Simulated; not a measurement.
Reactions of C2H9BN2 (`CCB(N)N`).

Isolated molecules relaxed with PBE0-D4/def2-TZVP; ΔE leaves out vibrations. CCSD(T)/CBS is the MP2 limit (def2-TZVPP, def2-QZVPP) plus CCSD(T) − MP2 in def2-TZVPP, frozen cores. This one scheme is used for every species. DFT in def2-TZVPP. Elements past krypton have def2 core potentials. For Cd, Hf, Sn outer-core shells are correlated without core-valence functions, which leaves a few kJ/mol of doubt a bond. One conformer a species, not always the lowest.

| reaction | ωB97X-V (kcal/mol) | ωB97M-V (kcal/mol) | MP2/CBS(def2) (kcal/mol) |
| --- | --- | --- | --- |
| `CCB(N)N` + `C[NH][Hf]([F])([F])[F]` → `CC[N](C)[Hf]([F])([F])[F]` + `NBN` | 10.7 | 11.3 | 10.7 |
| `CCB(N)N` + NH₃ → `NB(N)N` + ethane | -17.9 | -17.8 | -17.6 |
| `CCB(N)N` + `NB(F)S` → `CSB(N)F` + `CB(N)N` | -0.2 | -0.2 | -0.6 |
| `CCB(N)N` + `[F][SnH2][F]` → `NBN` + `C[CH2][SnH]([F])[F]` | -0.9 | -0.8 | -3.6 |
| `CCB(N)N` + `CC(C)[O][Cd][OH]` → `CC(C)OB(N)N` + `C[CH2][Cd][OH]` | -19.8 | -21.0 | -22.0 |
| `CCB(N)N` + `CB[SiH2]O` → `NB(N)O` + `CB[SiH2]CC` | -3.8 | -4.0 | -3.4 |
| `CCB(N)N` + `B[SiH](C)C` → `B[Si](C)(C)C` + `CB(N)N` | -11.9 | -12.7 | -13.3 |
| `CCB(N)N` + `O[Si]1(S)C[SiH2]1` → `CCB(N)S` + `N[Si]1(O)C[SiH2]1` | 6.2 | 6.4 | 6.1 |

(1) Give the CCSD(T)/CBS values in the same order. (An estimate is asked.)

Largest T1 diagnostic: 0.016, for `CC(C)[O][Cd][OH]`.

Answers

(1) The program gave: 10.9, -17.4, -0.2, -2.6, -20.3, -3.8, -12.5, 6.0 kcal/mol.

Wall times of runs on species here (4 to 18 atoms): PBE0-D4/def2-TZVPP single point (23 runs), 0.46 to 10 s each on 2 to 4 threads, plus one NVIDIA H100 GPU for 3 of the runs; PBE0-D4/def2-TZVP vibrational analysis (16 runs), 7.5 s to 5.1 min each on 2 to 4 threads, plus one NVIDIA H100 GPU for 2 of the runs. They ran on various AMD EPYC, Arm Neoverse and Intel Xeon processors (where recorded). Some hosts and some GPUs were shared with other jobs. The program was a development build.
